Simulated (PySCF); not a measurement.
**Level sweep**

Species: C₂H₈GaN.
Atom-mapped SMILES: `[CH3:1][N:2]([CH3:3])[GaH2:4]` (hydrogens: H5, H6, H7 on C1; H8, H9, H10 on C3; H11, H12 on Ga4)

Structure used (PBE0-D3(BJ)/def2-SVP), in Å, numbered top down from 1:
```
atom  x, y, z in Å
C1    -0.424    1.208    0.230
N2    -0.038   -0.155   -0.025
C3    -1.143   -1.077    0.001
Ga4    1.684   -0.668   -0.343
H5    -1.153    1.577   -0.519
H6    -0.901    1.323    1.223
H7     0.450    1.876    0.201
H8    -1.909   -0.825   -0.760
H9    -1.658   -1.077    0.983
H10   -0.803   -2.105   -0.196
H11    1.908   -2.194   -0.596
H12    2.753    0.473   -0.331
```

PySCF, dipoles from the SCF density, polarisabilities from static response with core orbitals frozen. Geometry: PBE0-D3(BJ)/def2-SVP; no solvent, vibrations or thermal averaging. The LDA/def2-SVPD calculation is non-relativistic and has no spin–orbit coupling, an omission that weighs most on gallium.

The anisotropy is √(½[(α1 − α2)² + (α2 − α3)² + (α3 − α1)²]).

```
              level  μ (D)  α (Å³)  anisotropy (Å³)
      LDA/def2-SVPD  1.007   10.84             4.60
      PBE/def2-SVPD  0.921   10.62             4.44
    B3LYP/def2-SVPD  0.744   10.16             4.00
     PBE0/def2-SVPD  0.692   10.02             3.86
BHandHLYP/def2-SVPD  0.517    9.58             3.42
CAM-B3LYP/def2-SVPD  0.645    9.86             3.64
  wB97X-D/def2-SVPD  0.665    9.86             3.60
  LC-wPBE/def2-SVPD  0.574    9.47             3.27
       HF/def2-SVPD  0.301    8.96             2.71
        PBE0/6-31G*  0.870    8.47             4.00
      PBE0/def2-SVP  0.885    8.77             3.99
   PBE0/aug-cc-pVDZ  0.674   10.25             4.00
     PBE0/def2-TZVP  0.714    9.69             4.01
    PBE0/def2-TZVPD  0.651   10.21             3.95
```

The dipole runs from 0.30 D (HF/def2-SVPD) to 1.01 D (LDA/def2-SVPD). No reference polarisability is at hand; against PBE0 in the largest diffuse basis at hand (def2-TZVPD) the other PBE0 rows deviate by 6-31G* -17%, def2-SVP -14%, def2-SVPD -2%, aug-cc-pVDZ 0%, def2-TZVP -5%. In one basis (def2-SVPD) the functionals order the polarisability from HF (lowest) to LDA (highest), a spread of 21%. With PBE0 the polarisability is 8.98 Å³ without diffuse functions (mean of 6-31G*, def2-SVP and def2-TZVP) and 10.16 Å³ with them (mean of def2-SVPD, aug-cc-pVDZ and def2-TZVPD).

Run times: 14 timed runs behind this (inputs of 12 atoms) needed 7.7 s to 2.3 min of wall time each (median 28 s), on one thread (processor not recorded). For example: TDDFT PBE0/6-31G*, 7.7 s; TDDFT PBE0/aug-cc-pVDZ, 20 s; TDDFT BHandHLYP/def2-SVPD, 28 s; TDDFT PBE0/def2-TZVPD, 30 s; TDDFT LDA/def2-SVPD, 39 s; TDDFT wB97X-D/def2-SVPD, 2.3 min. The times give a sense of scale, and aren't a controlled comparison.
